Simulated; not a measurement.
C$_{4}$H$_{10}$O, charge +2, triplet, at a GFN2-xTB geometry of the parent state (a state made from the parent by changing its charge; the spin is typed, not shown lowest); HF/3-21G.

The program was given this input:
Input:
```yaml
crystal:
  periodic: [false, false, false]
  atoms:
    - {symbol: C, position_ang: [-0.13363712, -1.41754127, -0.60526371]}
    - {symbol: C, position_ang: [-0.06511180, -0.06443955, 0.04586154]}
    - {symbol: C, position_ang: [-0.37259502, 1.10974039, -0.96077782]}
    - {symbol: C, position_ang: [1.40168588, 0.33293502, 0.46677163]}
    - {symbol: O, position_ang: [-0.86078172, 0.11297310, 1.13132801]}
    - {symbol: H, position_ang: [0.52990098, -1.47886882, -1.46333734]}
    - {symbol: H, position_ang: [0.14109790, -2.20764778, 0.09730148]}
    - {symbol: H, position_ang: [-1.14863080, -1.64298624, -0.94038737]}
    - {symbol: H, position_ang: [-0.32347489, 2.07647378, -0.46697599]}
    - {symbol: H, position_ang: [0.31594196, 1.08007608, -1.79774213]}
    - {symbol: H, position_ang: [-1.39924527, 0.94557658, -1.29209326]}
    - {symbol: H, position_ang: [2.05964109, 0.31665984, -0.39479814]}
    - {symbol: H, position_ang: [1.70328719, -0.41275618, 1.20413973]}
    - {symbol: H, position_ang: [1.42560446, 1.31070200, 0.94029682]}
    - {symbol: H, position_ang: [-1.39992054, -0.65518153, 1.38342231]}
basis:
  gaussian:
    orbitals: 3-21G.json
hamiltonian:
  xc: hf
total_charge: 2
magnetization: {spin_polarized: false, initial_magnetization: 2}
```
The basis file holds 3-21G in the JSON format of the Basis Set Exchange.

It wrote (shortened):

```
Functional definition: HF
797 factors; integrals over basis functions are off by at most 9.9e-4 eV
mean field evaluation 1: about -6249.3214 eV, gradient 4.8e1 eV
mean field evaluation 2: about -6249.4718 eV, gradient 4.8e1 eV
mean field evaluation 4: about -6254.5471 eV, gradient 1.4e1 eV
mean field evaluation 8: about -6255.2185 eV, gradient 1.1e0 eV
mean field evaluation 16: about -6255.4352 eV, gradient 2.3e0 eV
mean field evaluation 32: about -6256.0987 eV, gradient 3.5e-3 eV
mean field evaluation 64: about -6250.5967 eV, gradient 3.6e1 eV
mean field evaluation 96: about -6256.0766 eV, gradient 2.9e-1 eV
mean field evaluation 128: about -6252.9338 eV, gradient 1.3e1 eV
mean field evaluation 160: about -6251.1932 eV, gradient 1.8e1 eV
mean field evaluation 192: about -6250.6443 eV, gradient 1.7e1 eV
mean field evaluation 224: about -6251.6993 eV, gradient 3.6e0 eV
mean field evaluation 256: about -6247.3471 eV, gradient 4.7e0 eV
mean field evaluation 288: about -6248.6409 eV, gradient 1.9e1 eV
mean field evaluation 320: about -6249.4659 eV, gradient 8.3e0 eV
mean field evaluation 352: about -6249.7065 eV, gradient 4.7e1 eV
mean field evaluation 384: about -6255.5354 eV, gradient 8.4e-1 eV
mean field -6256.09870766 eV, -229.9073869704 hartree, gradient 1.3e-6 eV, S^2 2.000000; 4 other end points of the search recorded, 0 dependent functions left out
reference -6256.09870766 eV, -229.9073869704 hartree; 21, 19 occupied and 44, 46 virtual orbitals, 797 factors
Total energy: -6256.09870766 eV, -229.9073869704 hartree
```
